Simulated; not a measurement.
## Molecular dynamics of C₂H₈AsN

Input:

```yaml
crystal:
  periodic: [false, false, false]
  atoms:
    - { symbol: C, position_ang: [-0.022014, 1.779376, -0.351719] }
    - { symbol: C, position_ang: [-0.595403, 0.421364, 0.040377] }
    - { symbol: As, position_ang: [0.706682, -1.032097, 0.114129] }
    - { symbol: "N", position_ang: [-0.358755, -2.435983, 0.632081] }
    - { symbol: H, position_ang: [-0.802419, 2.565998, -0.301967] }
    - { symbol: H, position_ang: [0.800657, 2.090287, 0.324928] }
    - { symbol: H, position_ang: [0.379196, 1.774035, -1.385453] }
    - { symbol: H, position_ang: [-1.051438, 0.427351, 1.054032] }
    - { symbol: H, position_ang: [-1.381851, 0.066532, -0.655161] }
    - { symbol: H, position_ang: [1.74732, -0.412037, 1.152188] }
    - { symbol: H, position_ang: [0.409053, -2.040273, -1.023893] }
    - { symbol: H, position_ang: [0.245872, -3.259751, 0.434361] }
basis:
  gaussian: { orbitals: def2-SVP }
hamiltonian:
  xc: pbe
  dispersion: d4
md:
  timestep: 0.5
  n_steps: 200
  ensemble: nve
  temperature: 300.0
  initial_velocities: maxwell_boltzmann
  seed: 6251
```

Launched with:

```bash
$ dft run input.yaml --threads 2 --pin off --max-ram 3072MiB --backend cpu --events-out ev --progress --plain --runs-dir out
```

It starts at the highest image of a converged band. Of that band: Neighbouring images differ by up to 1.8 eV, so the band resolves the path poorly. A vibrational analysis at the climbing image gives one clearly imaginary mode, 1083i cm⁻¹: a first-order saddle point.

Output, in part (step lines, the closing report, with atoms numbered from 0):

```
md step     0: t =     0.00 fs  T =   300.0 K  F+E_penalty+E_count = -64507.92205591 eV  E_kin = 0.387780 eV  conserved = -64507.53427591 eV  (30 SCF iters)
[... lines left out ...]
Total energy: -64509.01269724 eV, -2370.6624908443 hartree
Atom 0 at    -0.147270     1.854152    -0.385402 Å, force     0.243562    -0.090907    -0.097926 eV/Å
Atom 1 at    -0.580996     0.511035     0.166366 Å, force     0.725150    -0.069096     1.012166 eV/Å
Atom 2 at     0.788065    -1.037755     0.112930 Å, force    -0.096530     1.683411    -0.587346 eV/Å
Atom 3 at    -0.580225    -2.568173     0.392484 Å, force    -5.442336    12.627824     8.432207 eV/Å
Atom 4 at    -0.999721     2.545432    -0.316394 Å, force    -0.439282     0.154727    -0.324942 eV/Å
Atom 5 at     0.597225     2.368656     0.248177 Å, force     0.549785    -0.165358    -0.160765 eV/Å
Atom 6 at     0.168761     1.754317    -1.447672 Å, force     0.175851     0.354771     0.198626 eV/Å
Atom 7 at    -0.976296     0.713906     1.203803 Å, force     0.078280    -0.711774    -0.491809 eV/Å
Atom 8 at    -1.340031     0.105094    -0.480941 Å, force    -1.050814    -0.456884    -0.312575 eV/Å
Atom 9 at     1.649986    -0.282013     1.433629 Å, force    -1.172874    -1.471732    -0.658908 eV/Å
Atom 10 at    -0.189590    -3.152149    -0.072994 Å, force     7.056780   -10.494225    -7.704009 eV/Å
Atom 11 at    -0.214573    -2.543145     1.350025 Å, force    -0.627572    -1.360756     0.695282 eV/Å
Dipole moment:     0.094164     0.002732     0.115358 e Å
```

The steps, from the saved trajectory:

| time (fs) | T (K) | potential energy less start (eV) | conserved less start (meV/atom) |
| --- | --- | --- | --- |
| 0.0 | 300 | 0.000 | 0.00 |
| 3.0 | 173 | 0.166 | 0.15 |
| 6.0 | 178 | 0.159 | 0.08 |
| 9.0 | 313 | -0.015 | 0.19 |
| 12.0 | 928 | -0.808 | 0.31 |
| 15.0 | 2226 | -2.504 | -1.27 |
| 18.0 | 2661 | -3.070 | -1.51 |
| 21.0 | 1531 | -1.589 | 0.21 |
| 24.0 | 1468 | -1.506 | 0.25 |
| 27.0 | 1925 | -2.130 | -2.50 |
| 30.0 | 1792 | -1.945 | -1.36 |
| 33.0 | 757 | -0.588 | 0.18 |
| 36.0 | 899 | -0.771 | 0.24 |
| 39.0 | 2047 | -2.273 | -1.22 |
| 42.0 | 1840 | -2.002 | -0.97 |
| 45.0 | 985 | -0.883 | 0.22 |
| 48.0 | 995 | -0.896 | 0.24 |
| 51.0 | 1786 | -1.939 | -1.47 |
| 54.0 | 2197 | -2.471 | -1.59 |
| 57.0 | 949 | -0.836 | 0.23 |
| 60.0 | 563 | -0.337 | 0.20 |
| 63.0 | 1357 | -1.374 | -0.58 |
| 66.0 | 1515 | -1.581 | -0.90 |
| 69.0 | 1584 | -1.658 | 0.17 |
| 72.0 | 1453 | -1.487 | 0.26 |
| 75.0 | 2415 | -2.773 | -3.19 |
| 78.0 | 2284 | -2.597 | -2.69 |
| 81.0 | 751 | -0.579 | 0.27 |
| 84.0 | 588 | -0.369 | 0.30 |
| 87.0 | 1841 | -2.020 | -2.32 |
| 90.0 | 2458 | -2.828 | -3.19 |
| 93.0 | 1706 | -1.816 | 0.14 |
| 96.0 | 1379 | -1.392 | 0.25 |
| 99.0 | 1888 | -2.082 | -2.49 |

The run went to its last step. The conserved energy stayed within 3.6 meV per atom of its start (net change 2.1 meV per atom), so there is no drift, though single steps change it by up to 52 meV in the whole system, a sign of fast motions only just resolved. The system heated up, since it started high on the potential surface and ran downhill. A run of 0.1 ps of so small a system gives no equilibrium averages. The orbitals stay closed-shell, which can raise the energy where a bond breaks towards radicals; this wasn't checked here.

The step under study would form As3–H11 and break N4–H11. These pairs go: As3–H11 1.55 → 2.34 Å, N4–H11 1.87 → 0.84 Å. In the last frame they stand as before the step (other bonds may differ from the relaxed reactants and products). These pairs come and go: their bonding changes 18 times, last at 97 of 100 fs, so the outcome isn't settled. It ends as one piece, C2H8AsN. Pairs count as bonded within 1.25 times the sum of covalent radii (0.12 Å more for H–H).

Last frame:

```xyz
12
Properties=species:S:1:pos:R:3
C -0.147 1.854 -0.385
C -0.581 0.511 0.166
As 0.788 -1.038 0.113
N -0.580 -2.568 0.393
H -1.000 2.545 -0.316
H 0.597 2.369 0.248
H 0.169 1.754 -1.448
H -0.976 0.714 1.204
H -1.340 0.105 -0.481
H 1.650 -0.282 1.434
H -0.190 -3.152 -0.073
H -0.215 -2.543 1.350
```

Time of the run: 7.2 min on 2 threads of Arm Neoverse V1 (shared host), peak memory 0.17 GiB.
